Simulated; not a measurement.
Someone proposes this structure and relaxes it. CH6F2Si2 (intended: SMILES FC[SiH2][SiH2]F), positions of C2 and F5 exchanged.

```xyz
11

F     -2.6085     0.0982     1.0712
C      2.3708     0.9313     0.5343
Si    -0.3026    -0.7902     0.0696
Si     1.6239     0.0446    -0.6900
F     -1.4151     0.6109     0.6006
H     -0.9191     1.1919     1.4051
H     -1.6134     1.2741    -0.2663
H     -0.9579    -1.5597    -0.9983
H     -0.0366    -1.6681     1.2187
H      1.3543     0.9235    -1.8375
H      2.5042    -1.0566    -1.1074
```
Charge 0, spin multiplicity 1.

Task: Where does a relaxation with PBE0/def2-TZVP, restricted take it?

Result: After 51 energy evaluations the energy has fallen by 528.2 kcal/mol and it ends as a complex of CH5FSi2 + FH (closest contact F1···H7 1.8 Å), SMILES F.F[SiH2]C=[SiH2]. Against the start: No longer counted as bonds: F1–F5 (1.38 → 2.67 Å), Si3–Si4 (2.23 → 3.05 Å), Si3–F5 (1.87 → 3.54 Å). Newly counted as bonds: F1–Si3 (2.67 → 1.64 Å), C2–Si3 (3.21 → 1.81 Å), C2–H6 (3.41 → 1.09 Å), F5–H7 (1.11 → 0.93 Å). The end point (C1): minimum of the loosely bound pieces.

Final geometry:
```xyz
11

F     -1.8683    -0.1884     0.9029
C      0.9257     0.1135     0.6391
Si    -0.4609    -1.0230     0.9010
Si     1.4609     0.4691    -0.9394
F     -1.8435     1.4713    -1.1925
H      1.3426     0.6640     1.4778
H     -1.9760     0.9850    -0.4079
H     -0.5969    -1.9821    -0.2215
H     -0.4366    -1.7187     2.2084
H      2.5168     1.4578    -1.2504
H      0.9361    -0.2486    -2.1175
```

Another start of this set ends 13.4 kcal/mol lower at this level (the intended structure, SMILES FC[SiH2][SiH2]F; C1). Distances between the pieces and their soft modes are only loosely converged. Bonds are judged by distance (1.2 times the sum of covalent radii, 1.32 for bridging hydrogen, 1.5 where pieces are held stiffly; atoms across a flat four-ring of two O, N, S or halogen bridges, and doubly bridged s-block atoms, are not joined).
